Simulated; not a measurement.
Here is a job for the program.
Input:
```yaml
crystal:
  periodic: [false, false, false]
  atoms:
    - {symbol: N, position_ang: [-0.00000000, -0.00000000, -1.17224503]}
    - {symbol: N, position_ang: [-0.00000000, -0.00000000, -0.06654726]}
    - {symbol: O, position_ang: [0.00000000, 0.00000000, 1.08394325]}
basis:
  gaussian:
    orbitals: aug-cc-pVDZ
magnetization: {spin_polarized: false}
correlation: {method: mp2}
```

Problem. What does this run give for the number of basis functions, MP2 correlation energy, total energy?

Solution. 
number of basis functions: 69
MP2 correlation energy: -0.5361 Eh
total energy: -5013.6451 eV
